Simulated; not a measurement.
Reactions of CH5FGeSSi, SMILES `F[SiH]1S[CH]1[GeH3]`.

Computed with an electronic-structure code on PBE0-D4/def2-TZVP structures; ΔE is electronic, products minus reactants. CCSD(T)/CBS is the MP2 limit (def2-TZVPP, def2-QZVPP) plus CCSD(T) − MP2 in def2-TZVPP, frozen cores. This one scheme is used for every species, atoms too. Functionals use def2-TZVPP. No spin–orbit coupling; open shells (•) take unrestricted orbitals. Spin–orbit coupling would lower the free atoms: a little for C, F, S, Si; clearly for Ge. Elements past krypton have def2 core potentials. Bonds to Ge, I are less sure, by a few kJ/mol each and by 10 to 20 or more in all where they break to atoms, as the def2 sets lack core-valence functions. Scalar relativity is left out up to krypton. One conformer a species, not always the lowest.

| reaction | CCSD(T)/CBS(def2) (kJ/mol) |
| --- | --- |
| `F[Si@H]1S[C@@H]1[GeH3]` → `F[SiH]1CS1` + `[GeH2]` | 168 |
| `F[Si@H]1S[C@@H]1[GeH3]` → C• + F• + Ge• + 5 H• + S• + Si• | 3349 |
| `F[Si@H]1S[C@@H]1[GeH3]` + H₂O → `O[C@@H]1S[Si@H]1F` + GeH₄ | 89 |
| `F[Si@H]1S[C@@H]1[GeH3]` + `[SiH3]N[SiH3]` → `[SiH3][N]([SiH3])[GeH3]` + `F[SiH]1CS1` | ? |
| `F[Si@H]1S[C@@H]1[GeH3]` + `CBS` → `CB[S][GeH3]` + `F[SiH]1CS1` | -43 |
| `F[Si@H]1S[C@@H]1[GeH3]` → `F[Si]1([GeH3])CS1` | -24 |
| `F[Si@H]1S[C@@H]1[GeH3]` + `O[SiH](F)[SiH3]` → `O[SiH]([SiH3])[GeH3]` + `F[C@H]1S[Si@@H]1F` | 234 |
| `F[Si@H]1S[C@@H]1[GeH3]` + H–F → `F[C@H]1S[Si@@H]1F` + GeH₄ | ? |
| `F[Si@H]1S[C@@H]1[GeH3]` + `NC=O` → `O=C[NH][GeH3]` + `F[SiH]1CS1` | ? |
| `F[Si@H]1S[C@@H]1[GeH3]` + HI → `[GeH3][I]` + `F[SiH]1CS1` | -84 |

Fill in the missing values. (Best estimate.)

The calculation gave: `F[Si@H]1S[C@@H]1[GeH3]` + `[SiH3]N[SiH3]` → `[SiH3][N]([SiH3])[GeH3]` + `F[SiH]1CS1`: -16.8 kJ/mol; `F[Si@H]1S[C@@H]1[GeH3]` + H–F → `F[C@H]1S[Si@@H]1F` + GeH₄: +101.4 kJ/mol; `F[Si@H]1S[C@@H]1[GeH3]` + `NC=O` → `O=C[NH][GeH3]` + `F[SiH]1CS1`: -18.6 kJ/mol.

Largest T1 diagnostic: 0.016, for `NC=O`.

Wall times of runs on species here (2 to 13 atoms): PBE0-D4/def2-TZVPP single point (19 runs), 0.15 to 5 s each; PBE0-D4/def2-TZVP relaxation (19 runs), 0.76 s to 7.6 min each; MP2/def2-QZVPP single point (12 runs), 6.5 to 41 s each; PBE0-D4/def2-TZVP vibrational analysis (15 runs), 0.8 s to 5 min each. They ran on 2 to 4 threads of various AMD EPYC, Arm Neoverse and Intel Xeon processors (where recorded). Some hosts were shared, and the program was a development build.
